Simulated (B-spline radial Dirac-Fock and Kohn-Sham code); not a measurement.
## Core and valence levels of U⁵²⁺

System: the U⁵²⁺ ion in the configuration [Kr] 4d4; nuclear rms radius 5.8571 fm (A = 238).

The computed values come from a radial B-spline solver: Dirac-Fock ΔSCF + Breit + QED. Correlation and solid-state effects are left out. Energies are counted from the vacuum level.

All terms are in eV, carry their sign (relaxation lowers the binding energy) and add up to the binding energy; ⟨r⟩ is the mean radius of the orbital in the initial state.

```
subshell  −ε (Koopmans)  relaxation    Breit      QED  binding energy  ⟨r⟩ (bohr)
      1s       119160.1      -68.90  -482.45  -256.15        118352.6       0.014
      2s        24648.4      -28.38   -61.19   -42.42         24516.4       0.056
   2p1/2        23841.4      -33.86   -99.73    -3.32         23704.5       0.046
   2p3/2        20006.6      -28.18   -53.96    -5.53         19918.9       0.056
      3s         8245.8       -7.51   -13.24   -10.24          8214.8       0.145
   3p1/2         7886.9       -8.56   -21.43    -1.12          7855.8       0.137
   3p3/2         6969.5       -6.88   -11.23    -1.56          6949.9       0.154
   3d3/2         6413.3       -9.11    -9.69     0.69          6395.2       0.133
   3d5/2         6227.7       -8.43    -6.63     0.23          6212.8       0.138
      4s         3783.1       -1.17    -4.23    -3.28          3774.4       0.295
   4p1/2         3614.1       -1.31    -6.68    -0.34          3605.8       0.291
   4p3/2         3317.6       -1.04    -3.44    -0.51          3312.6       0.317
      4d         3041.3       -1.14    -2.21     0.12          3038.0       0.311
```

For the deepest level, K (1s), the Breit terms make up -0.408 % of the binding energy, QED -0.216 % and orbital relaxation -0.058 %.

Spin-orbit splittings: 2p 3785.6 eV, 3p 905.9 eV, 3d 182.3 eV, 4p 293.2 eV.

Going to the tabulated ground configuration of the next ion removes an electron from N4,5 (4d), computed at 3038.0 eV. NIST lists 3073 ± 4 eV as the ionisation energy of this species (theoretical), +34.97 eV from the computed value. Where a p, d or f shell is open in either ion the computed value averages over both j values and all terms, while the table refers to the lowest levels; that difference holds spin-orbit splitting (largest in heavy or highly charged ions), term energies where several electrons share open shells, and correlation, and it can reach 10 % or more.
